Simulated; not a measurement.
A set of 12 reactions (group exchange), with CCSD(T)/CBS values in kJ/mol:

```
                                                                                        reaction      ΔE
                                 `O[SiH](F)[TeH]` + `FC1(F)CO1` → `FC1([TeH])CO1` + `O[SiH](F)F`  -109.9
`[OH][Mo]([OH])([OH])([F])([F])[F]` + `F/C=C\I` → `[OH][Mo]([OH])([F])([F])([F])[F]` + `O/C=C\I`   -38.2
                                                     `FC[SiH2]CS` + `CCS` → `SC[SiH2]S` + `CCCF`  -106.6
                                     `[CH3][GaH][SiH3]` + `O[SiH3]` → `O[SiH2][GaH][SiH3]` + CH₄   -22.9
                                                     `BOCC` + `C=CCCCCCC` → `C=CCCCCCCCC` + `BO`   -24.5
                                     `CC(N)([SiH3])S` + `OP[SiH3]` → `OP[SiH2][SiH3]` + `CC(N)S`    -8.6
                                             `[BH2][Zn][OH]` + `COCSC` → `C[S][Zn][OH]` + `BCOC`  -119.3
     `C[O][Al]([NH2])[SiH3]` + `F[SiH]1[SiH2]S1` → `C[Si]1(F)[SiH2]S1` + `[NH2][Al]([OH])[SiH3]`  -116.1
                       `O/C=C(\Cl)[SiH2]O` + `CN[SiH](O)O` → `O[SiH2]N[SiH](O)O` + `C/C(Cl)=C\O`   -97.5
                                                       `BOCC` + `OB[SiH3]` → `B[SiH2]BO` + `CCO`   168.2
                               `NB[SiH2][SeH]` + `C/C(Br)=C\F` → `C/C(BN)=C\F` + `[SeH][SiH2]Br`  -191.3
                                     `NC#[C][GeH3]` + `CN[SiH3]` → `[SiH3]N[CH2][GeH3]` + `C#CN`    42.8
```

Calculated with an electronic-structure code (gas phase, PBE0-D4/def2-TZVP geometries, no zero-point term in ΔE). CBS: MP2 limit from def2 TZ/QZ plus the TZ coupled-cluster correction, frozen cores. This one scheme is used for every species. Double bonds are as drawn, so ΔE can hold a change between cis and trans. Functionals use def2-TZVPP. def2 core potentials past Kr. For Br, Ga, Ge, I, Mo, Se, Te outer-core shells are correlated without core-valence functions, which leaves a few kJ/mol of doubt a bond. Scalar relativity is left out up to krypton. Each species was taken in one conformer, which may not be the lowest.

(1) Give the mean, mean absolute and largest difference (level minus CCSD(T)/CBS, kJ/mol) for: PBE-D4, PBE0-D4, ωB97X-V, ωB97M-V, B2PLYP, r2SCAN, PBE0, MP2/def2-TZVPP, CCSD/def2-TZVPP, CCSD(T)/def2-TZVPP, HF/def2-QZVPP, SCS-MP2/def2-QZVPP, HF/CBS(def2), CCSD/CBS(def2). (Best estimate.)

The largest T1 diagnostic in the set is 0.025, for `[OH][Mo]([OH])([OH])([F])([F])[F]` (customary mark 0.02).

CCSD(T)/CBS is a level of theory with its own doubt, and the functionals carry their triple-zeta basis error, so these figures describe this set and don't rank the functionals.

Results:

(1) Computed: 
```
             level  mean  mean absolute  largest
            PBE-D4   2.0           10.0     23.8
           PBE0-D4   0.7            7.0     25.5
           ωB97X-V   3.0            4.9     16.5
           ωB97M-V   2.1            3.6     13.2
            B2PLYP   3.2            4.2     13.8
            r2SCAN   0.8            5.5     16.3
              PBE0   1.7            8.2     25.9
    MP2/def2-TZVPP   0.8            4.8      8.7
   CCSD/def2-TZVPP   2.4            3.0      5.4
CCSD(T)/def2-TZVPP   2.4            2.7      7.3
     HF/def2-QZVPP   4.5           12.5     29.6
SCS-MP2/def2-QZVPP   1.9            3.6      8.4
      HF/CBS(def2)   4.5           12.5     29.7
    CCSD/CBS(def2)   0.0            1.6     -4.0
```

Wall times of runs on species here (5 to 30 atoms): PBE-D4/def2-TZVPP single point (47 runs), 0.3 to 11 s each on 2 to 4 threads, plus one NVIDIA H100 GPU for 5 of the runs; B97M-V/def2-TZVPP single point (33 runs), 1 to 15 s each on 2 to 4 threads, plus one NVIDIA H100 GPU for 3 of the runs; wB97M-V/def2-TZVPP single point (47 runs), 0.9 to 26 s each on 2 to 4 threads, plus one NVIDIA H100 GPU for 5 of the runs; MP2/def2-QZVPP single point (41 runs), 4.3 to 43 s each on 2 to 4 threads, plus one NVIDIA H100 GPU for 5 of the runs; PBE0-D4/def2-TZVP relaxation (47 runs), 0.85 s to 3.7 min each on 2 to 4 threads, plus one NVIDIA H100 GPU for 5 of the runs; PBE0-D4/def2-TZVP vibrational analysis (31 runs), 1.7 s to 3.2 min each on 2 to 4 threads, plus one NVIDIA H100 GPU for 2 of the runs. They ran on various AMD EPYC, Arm Neoverse and Intel Xeon processors (where recorded). Some hosts and some GPUs were shared with other jobs. The program was a development build.
